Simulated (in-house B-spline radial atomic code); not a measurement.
# Binding energies in Hs²⁺

NIST's tabulated ground configuration is [Rn] 5f14 6d5 7s1; each binding energy is the energy of the ion with one electron taken from that subshell, relaxed, less that of the parent. Computed with a B-spline radial code for spherical atoms: Dirac-Kohn-Sham LDA VWN5, spherical fractional occupations, Fermi nucleus of rms radius 5.96664 fm. Energies include first-order Breit, QED and recoil terms.

```csv
subshell,X-ray name,binding energy (eV),-ε (eV),relaxation (eV)
1s,K,173228,173370.0,-1032.6
2s,L1,34623.7,34618.8,-203.5
2p1/2,L2,33754.5,33680.0,-276.9
2p3/2,L3,24946.7,24857.6,-185.4
3s,M1,9202.7,9186.3,-60.4
3p1/2,M2,8752.6,8730.6,-67.1
3p3/2,M3,6647.3,6615.9,-52.3
3d3/2,M4,5945.7,5896.9,-64.2
3d5/2,M5,5568,5518.7,-59.9
4s,N1,2589.3,2575.4,-25.6
4p1/2,N2,2369.8,2355.3,-26.1
4p3/2,N3,1779.1,1761.7,-22.1
4d3/2,N4,1436.3,1416.3,-22.8
4d5/2,N5,1337,1316.7,-21.8
4f5/2,N6,885.7,862.0,-23.8
4f7/2,N7,857,833.2,-23.4
5s,O1,662.7,652.9,-13.0
5p1/2,O2,566.5,556.6,-12.8
5p3/2,O3,401.6,391.2,-11.4
5d3/2,O4,261,250.5,-10.9
5d5/2,O5,237.1,226.6,-10.6
6s,P1,130.9,123.5,-8.0
6p1/2,P2,98.17,91.05,-7.63
5f5/2,-,73.98,64.38,-9.39
5f7/2,-,69.41,59.88,-9.24
6p3/2,P3,66.86,60.23,-6.75
6d,-,28.8,23.36,-5.42
7s,-,28.32,24.12,-4.29
```

Relaxation = -ε minus the binding energy without Breit, QED and recoil terms. With a density functional, K lines can miss by some tenths of a per cent, more in light atoms.

Emission lines follow as differences of binding energies, with λ = 12398.42 eV·Å / E:

```json
{"line": "K-L3", "holes": "1s → 2p3/2", "energy (eV)": "148281.0", "wavelength (Å)": "0.083614"}
{"line": "K-L2", "holes": "1s → 2p1/2", "energy (eV)": "139473.2", "wavelength (Å)": "0.088895"}
{"line": "K-M3", "holes": "1s → 3p3/2", "energy (eV)": "166580.4", "wavelength (Å)": "0.074429"}
{"line": "L3-M5", "holes": "2p3/2 → 3d5/2", "energy (eV)": "19378.7", "wavelength (Å)": "0.6398"}
{"line": "L2-M4", "holes": "2p1/2 → 3d3/2", "energy (eV)": "27808.8", "wavelength (Å)": "0.44585"}
{"line": "L1-M3", "holes": "2s → 3p3/2", "energy (eV)": "27976.4", "wavelength (Å)": "0.44317"}
{"line": "L3-M1", "holes": "2p3/2 → 3s", "energy (eV)": "15744.0", "wavelength (Å)": "0.7875"}
{"line": "L2-N4", "holes": "2p1/2 → 4d3/2", "energy (eV)": "32318.2", "wavelength (Å)": "0.38364"}
{"line": "M5-N7", "holes": "3d5/2 → 4f7/2", "energy (eV)": "4711.0", "wavelength (Å)": "2.6318"}
{"line": "M4-N6", "holes": "3d3/2 → 4f5/2", "energy (eV)": "5060.0", "wavelength (Å)": "2.4503"}
```

Question: What screening constant σ does Moseley's law, E = (3/4)·13.6057 eV·(Z - σ)², need for K-L3?

Answer: σ = -12.55.

Moseley's non-relativistic formula needs a falling, then negative, screening constant for heavy elements, because relativity binds the 1s electron more strongly than the formula allows.

Question: What does it cost to remove both a 4p1/2 and a 5p1/2 electron?

Answer: 2967.1 eV, which is 30.76 eV more than the two single binding energies together.

Question: What does it cost to remove both a 5p3/2 and a 6d electron?

Answer: 443.6 eV, which is 13.21 eV more than the two single binding energies together.

Question: What does it cost to remove both a 4p1/2 and a 5d5/2 electron?

Answer: 2632.2 eV, which is 25.29 eV more than the two single binding energies together.

Run times: 42 timed runs behind this took 1.3 to 1.9 s of wall time each (median 1.6 s), on one thread (processor not recorded).
